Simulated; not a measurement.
Program: an electronic-structure code. Geometries: PBE0-D4/def2-TZVP. ΔE: electronic, gas phase. CCSD(T)/CBS adds triple-zeta CCSD(T) − MP2 to the extrapolated MP2 energy (def2 sets, frozen cores). Elements past krypton have def2 core potentials. For In outer-core shells are correlated without core-valence functions, which leaves a few kJ/mol of doubt a bond.

Reaction (formal exchange of groups at the Al–N bond): `[AlH2][N]1C[SiH2]1` + `[CH3][InH2]` → `[AlH2][CH2][InH2]` + `C1N[SiH2]1`

```json
{"species": "`[AlH2][N]1C[SiH2]1`", "CCSD(T)/def2-TZVPP energy (Eh)": "-627.34696"}
{"species": "`[CH3][InH2]`", "CCSD(T)/def2-TZVPP energy (Eh)": "-230.48839"}
{"species": "`[AlH2][CH2][InH2]`", "CCSD(T)/def2-TZVPP energy (Eh)": "-473.07915"}
{"species": "`C1N[SiH2]1`", "CCSD(T)/def2-TZVPP energy (Eh)": "-384.72003"}
```

Problem. Work out ΔE.

Solution. ΔE = (-473.07915) + (-384.72003) − (-627.34696) − (-230.48839) = 0.03617 Eh = +0.98 eV. CCSD(T)/CBS gives +0.95 eV.

Largest T1 diagnostic among the species: 0.013.

From BLYP to BHLYP (50 % exact exchange), in def2-TZVPP and without D4, ΔE moves by +0.05 eV. In def2-TZVPP, CCSD(T) changes the Hartree–Fock value by −0.11 eV (the triples alone add −0.02 eV) and MP2 changes it by −0.09 eV.

Wall times of runs on species here (7 to 10 atoms): PBE0-D4/def2-TZVPP single point (4 runs), 2.4 to 3 s each; PBE0-D4/def2-TZVP vibrational analysis (4 runs), 72 s to 2 min each. They ran on 2 threads of various AMD EPYC, Arm Neoverse and Intel Xeon processors (where recorded). Some hosts were shared, and the program was a development build.
